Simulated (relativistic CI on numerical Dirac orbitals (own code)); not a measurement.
Computed by Dirac-Coulomb-Breit CI, orbitals from a KLI potential per configuration, a model potential for QED, unscaled Slater integrals (own radial code, finite nucleus).

The strongest absorption lines from the ground level of an ion, among the configurations computed and to levels below about 380 eV (vacuum wavelength in Å, gf): 50.079 (1.3), 50.370 (1.2), 71.869 (3), 72.211 (6.1), 72.286 (8), 72.501 (0.87), 95.968 (2.1), 103.32 (4.8).

Question: Which ion is it?
A. Pa²⁷⁺
B. Ac²³⁺
C. Pa²³⁺
D. Pa²⁵⁺

Answer: D. Pa²⁵⁺ has 66 electrons and the ground level 4f14 5s2 5p4 3P_2; the strongest line goes to 4f14 5s2 5p3 5d 3D°_3. The pattern of lines fixes the number of electrons, and along that sequence the line energies rise steadily with the charge (about as its square where n changes within one kind of shell, about linearly where n is kept but much faster in heavy ions where fine structure, which grows about as Z⁴, sets the gap, and irregularly where shells cross), which fixes Z. Configurations outside the model, such as inner-shell arrays, can give stronger lines. At this charge energies of transitions that change n are usually good to better than 1 %, and those within a shell (Δn = 0) to a few per cent.

LS names give the leading component of a level, which can be under half, so a name can repeat, a term be missing and a line seem to break the LS rules.

Cost: the calculation behind this took 0.9 s of wall time on one thread of Arm Neoverse V2. The host was shared, so the time is rough.
